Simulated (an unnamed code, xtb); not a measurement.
**Two isomers of C4H9NO2**

We compare a, `COCCC(N)=O`, a singlet, with b, `CNC(=O)COC`, a singlet. Both are isolated molecules in the gas phase, relaxed with PBE0-D3(BJ)/def2-SVP; each stands in its lowest conformer found.

a (Å):

```xyz
16

C     1.0689    2.3182    1.1408
C     0.1273    0.2133    0.7192
C     0.4034   -1.1301    0.0754
C     0.5115   -1.1407   -1.4444
N     1.1825   -0.0873   -1.9703
O     1.2459    1.0539    0.5753
O     0.0476   -2.0422   -2.1129
H     0.8712    2.2531    2.2280
H     1.9940    2.8907    0.9874
H     0.2286    2.8670    0.6727
H    -0.0963    0.0702    1.7950
H    -0.7673    0.6858    0.2636
H     1.3432   -1.5339    0.4894
H    -0.3951   -1.8393    0.3313
H     1.5564    0.6319   -1.3601
H     1.3050   -0.0482   -2.9731
```

b (Å):

```xyz
16

C     1.4739   -0.6819    1.6997
C    -0.8515   -0.1991    1.1029
C    -1.7232    0.5989    0.1364
C    -1.0099    0.0324   -2.0222
N     0.4758   -0.0626    0.8740
O    -1.3413   -0.8551    2.0009
O    -1.0652    1.0157   -1.0253
H     2.0817    0.0637    2.2385
H     2.1496   -1.3218    1.1098
H     0.9499   -1.3038    2.4380
H     0.7364    0.5564    0.1149
H    -2.0628    1.5014    0.6702
H    -2.6191   -0.0107   -0.0796
H    -0.4661   -0.8717   -1.6881
H    -0.4824    0.4615   -2.8853
H    -2.0227   -0.2737   -2.3445
```

Runs give these differences E(b) − E(a): GFN2-xTB −0.7 kcal/mol; HF/STO-3G +3.0 kcal/mol (at GFN2-xTB geometries); r2SCAN-D4/def2-SVP +5.5 kcal/mol (at GFN2-xTB geometries).

Task: Estimate E(b) − E(a) at the level CCSD(T)/def2-SVP + ΔMP2/def2-TZVPP.

Result: Calculated at CCSD(T)/def2-SVP + ΔMP2/def2-TZVPP: E(b) − E(a) = +6.9 kcal/mol, so structure a lies lower.

How the difference moves with the method:

```tsv
level	geometry	E(b) − E(a) (kcal/mol)	departure from the last row (kcal/mol)	job, with rough time for the two
GFN2-xTB	GFN2-xTB	−0.7	−7.6	optimisation
HF/STO-3G	GFN2-xTB	+3.0	−4.0	single point, 0.32 s
r2SCAN-D4/def2-SVP	GFN2-xTB	+5.5	−1.4	single point, 3.7 s
PBE0-D3(BJ)/def2-SVP	PBE0-D3(BJ)/def2-SVP	+5.8	−1.2	optimisation, 47 s
HF/def2-SVP	PBE0-D3(BJ)/def2-SVP	+5.7	−1.3	part of the CCSD(T) run
MP2/def2-SVP	PBE0-D3(BJ)/def2-SVP	+6.8	−0.1	part of the CCSD(T) run
CCSD(T)/def2-SVP	PBE0-D3(BJ)/def2-SVP	+6.1	−0.8	single point
CCSD(T)/def2-SVP + ΔMP2/def2-TZVPP	PBE0-D3(BJ)/def2-SVP	+6.9		single point, 83 s
```

As drawn, b has 1 C–N, 1 C–H in place of 1 C–C, 1 N–H.

GFN2-xTB puts the two in the other order. The largest departure from CCSD(T)/def2-SVP + ΔMP2/def2-TZVPP is that of GFN2-xTB, 7.6 kcal/mol. The last row adds to CCSD(T) the change of the MP2 difference between the two basis sets, here +0.8 kcal/mol.

With thermal terms from frequencies at re-optimised GFN2-xTB minima (ideal gas, soft modes damped towards free rotors, one conformer each, 298.15 K, 1 atm): the zero-point term adds −0.3 kcal/mol; ΔH is +6.8 and ΔG +6.4 kcal/mol.

The correlated steps freeze 7 core orbitals. Codes used: unnamed code, xtb 6.7.1; the last row on 4 threads of Arm Neoverse V2 on a shared host.

Wall-clock times with 16 atoms in the input: unnamed code (10 runs), 0.16 to 33 s each. They ran on 4 threads of Arm Neoverse V2. Each time covers all that its run computed. The machines were shared with other jobs. The unnamed code was a development build.
